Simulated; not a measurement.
Consider the isomerisation: `C=CC[SiH2]F` → `FC[SiH]1CC1`.

Gas-phase electronic energies from the program, PBE0-D4/def2-TZVP geometries. CBS: MP2 limit from def2 TZ/QZ plus the TZ coupled-cluster correction, frozen cores. Functionals use def2-TZVPP. One conformer a species, not always the lowest.

CCSD(T)/CBS gives +255.7 kJ/mol.

Q: Another level gave +236.0 kJ/mol. Which?
A. r2SCAN-D4/def2-TZVPP
B. MP2/def2-TZVPP
C. PBE0/def2-TZVPP
D. PBE/def2-TZVPP

A: A. r2SCAN-D4 236.0, PBE0 225.4, MP2/def2-TZVPP 255.8, PBE 218.8 kJ/mol.

Largest T1 diagnostic among the species: 0.011.

In def2-TZVPP, CCSD(T) changes the Hartree–Fock value by −30.5 kJ/mol (the triples alone add −3.0 kJ/mol) and MP2 changes it by −28.2 kJ/mol. From PBE to PBE0 (25 % exact exchange), in def2-TZVPP and without D4, ΔE moves by +6.6 kJ/mol.

CCSD(T)/CBS has its own doubt, a few kJ/mol and more with outer-core shells, so smaller differences from it don't rank the levels.

Wall-clock time of a run on species here: PBE0-D4/def2-TZVP vibrational analysis, 81 s. It ran on one NVIDIA H100 GPU, with 2 threads of AMD EPYC 7R13. Shared host and GPU; development build.
